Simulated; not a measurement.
A set of 12 reactions (isomerisation), with CCSD(T)/CBS values in kJ/mol:

| reaction | ΔE |
| --- | --- |
| `[CH3][Al]1[N]=C[SiH2]1` → `[AlH2][NH]C#C[SiH3]` | 37.9 |
| `C#C/N=C/O` → `C=C(O)C#N` | -113.2 |
| `C=[N][AlH][SiH3]` → `[AlH2]/[N]=C\[SiH3]` | 21.5 |
| `CB(O)Br` → `OBCBr` | 148.4 |
| `NC(S)C[SiH3]` → `CN(C)[SiH2]S` | -129.7 |
| `CCC(C(C)=O)C(C)=O` → `CC(=O)CC(=O)C(C)C` | -0.5 |
| `N/C=C/C=O` → `CC1=C(O)N1` | 270.1 |
| `C1[SiH2]C[SiH2][SiH2]1` → `[SiH3]CC1[SiH2][SiH2]1` | 207.8 |
| `CBCOC` → `[BH3-][O+]=C(C)C` | -19.4 |
| `C#COC` → `C=C=CO` | -76.6 |
| `OC#CC[SiH3]` → `[SiH3]OC1=CC1` | -31.7 |
| `[CH3][Al]([CH3])[O]BCl` → `C[CH]([AlH2])B(O)Cl` | 193.9 |

Gas-phase electronic energies from the program, PBE0-D4/def2-TZVP geometries. CCSD(T)/CBS adds triple-zeta CCSD(T) − MP2 to the extrapolated MP2 energy (def2 sets, frozen cores). This one scheme is used for every species. Double bonds are as drawn, so ΔE can hold a change between cis and trans. DFT in def2-TZVPP. B3LYP here is the variant with VWN-RPA as its local correlation; programs differ in this. For Br outer-core shells are correlated without core-valence functions, which leaves a few kJ/mol of doubt a bond. Scalar relativity is left out up to krypton. Each species was taken in one conformer, which may not be the lowest. Close contacts that the SMILES don't draw, and that count in the energies: Cl···Al 2.55 Å in `[CH3][Al]([CH3])[O]BCl`; Cl···Al 2.56 Å in `C[CH]([AlH2])B(O)Cl`.

Give the mean, mean absolute and largest difference (level minus CCSD(T)/CBS, kJ/mol) for: r2SCAN-D4, PBE0-D4, B3LYP-D4, B2PLYP, PBE, PBE0, MP2/def2-TZVPP, SCS-MP2/def2-TZVPP, CCSD/def2-TZVPP, CCSD(T)/def2-TZVPP, HF/def2-QZVPP, MP2/def2-QZVPP, HF/CBS(def2), MP2/CBS(def2). (An estimate is asked.)

The calculation gave: 
```
             level  mean  mean absolute  largest
         r2SCAN-D4   0.6            6.9     15.1
           PBE0-D4   1.5            6.9     21.0
          B3LYP-D4  -0.5            6.2     21.2
            B2PLYP  -0.1            5.3     16.4
               PBE  -0.3            9.5     21.4
              PBE0   1.6            6.9     19.7
    MP2/def2-TZVPP  -1.1            3.8    -11.7
SCS-MP2/def2-TZVPP  -2.3            4.9    -19.2
   CCSD/def2-TZVPP  -0.3            2.5     -5.3
CCSD(T)/def2-TZVPP  -0.9            1.9     -4.6
     HF/def2-QZVPP   1.7           13.4    -42.2
    MP2/def2-QZVPP  -0.6            3.9    -12.5
      HF/CBS(def2)   1.7           13.5    -42.3
     MP2/CBS(def2)  -0.2            4.2    -12.5
```

The largest T1 diagnostic in the set is 0.016, for `N/C=C/C=O` (customary mark 0.02).

CCSD(T)/CBS is a level of theory with its own doubt, and the functionals carry their triple-zeta basis error, so these figures describe this set and don't rank the functionals.

Wall-clock times of runs on species here (8 to 21 atoms): PBE0-D4/def2-TZVPP single point (24 runs), 0.85 to 16 s each on 2 to 5 threads, plus one NVIDIA H100 GPU for 6 of the runs; B3LYP-D4/def2-TZVPP single point (24 runs), 1.1 to 17 s each on 2 to 5 threads, plus one NVIDIA H100 GPU for 6 of the runs; MP2/def2-QZVPP single point (23 runs), 3.3 to 84 s each on 2 to 5 threads, plus one NVIDIA H100 GPU for 6 of the runs; PBE0-D4/def2-TZVP relaxation (24 runs), 7 s to 3.9 min each on 2 to 5 threads, plus one NVIDIA H100 GPU for 6 of the runs; CCSD(T)/def2-TZVPP single point (24 runs), 4.3 s to 14 min each on 2 to 5 threads, plus one NVIDIA H100 GPU for 6 of the runs; PBE0-D4/def2-TZVP vibrational analysis (13 runs), 32 s to 8.9 min each on 2 to 4 threads. They ran on various AMD EPYC, Arm Neoverse and Intel Xeon processors (where recorded). Some hosts and some GPUs were shared, and the program was a development build.
